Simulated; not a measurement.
## A correction line for HF/def2-TZVPP: atomisation energy

The atomisation energy (no zero-point term) in kJ/mol of 6 Al-containing radicals: x at HF/def2-TZVPP, y at CCSD(T)/CBS estimate. Shapes, held fixed at every level: PBE0-D4/def2-TZVP. Flexible molecules stand in one conformer, not always the lowest. Programs: an electronic-structure code.

| molecule | x (kJ/mol) | y (kJ/mol) |
| --- | --- | --- |
| AlH(CH2)(CH3) | 2330 | 3011 |
| C2H5AlCl (SMILES C[CH2][Al][Cl]) | 2431 | 3167 |
| Al(CH2)(CH3)F | 2554 | 3322 |
| C2H6AlS (SMILES [CH3][Al][S]C) | 2583 | ? |
| C2H6AlO (SMILES C[O][Al][CH3]) | 2688 | 3610 |
| C3H6Al (SMILES C=[CH][Al][CH3]) | 2795 | 3684 |

Q: Fit y = c + s·x to the known rows and predict y for C2H6AlS.

A: 
1. Means of the 5 rows: x = 2559.60, y = 3358.8.
2. Σ(Δx)² = 141185, Σ(Δx·Δy) = 213533, so the slope is 213533/141185 = 1.5124.
3. Intercept: 3358.8 − (1.5124) × 2559.60 = -512.3. The largest residual of the fit is 57.
4. C2H6AlS: -512.3 + 1.5124 × 2583 = 3394 kJ/mol.

CCSD(T)/CBS estimate gives 3431 kJ/mol, so the prediction is off by -37 kJ/mol, within the largest residual. Uncorrected, HF/def2-TZVPP misses C2H6AlS by -848 kJ/mol, and the other rows by 799 on average. The line removes about 95 % of this miss. Hartree–Fock lacks correlation, which doesn't scale simply with the atomisation energy. Left out in turn, the other rows are missed by 40 kJ/mol on average, so much of the error is systematic among these molecules. Spin contamination: C3H6Al (⟨S²⟩ up to 0.78). Open shells run unrestricted. The CBS estimate extrapolates MP2 from def2-TZVPP and def2-QZVPP and adds CCSD(T) − MP2 in the triple-zeta set, cores frozen.

Cost: 12 timed runs behind this (inputs of 9 to 10 atoms) took 2.7 s to 15 min of wall time each (median 22 s), on 2 to 4 threads of various AMD EPYC, Arm Neoverse and Intel Xeon processors (where recorded), plus one NVIDIA H100 GPU for 2 of the runs. Some hosts and some GPUs were shared, and the program was a development build.
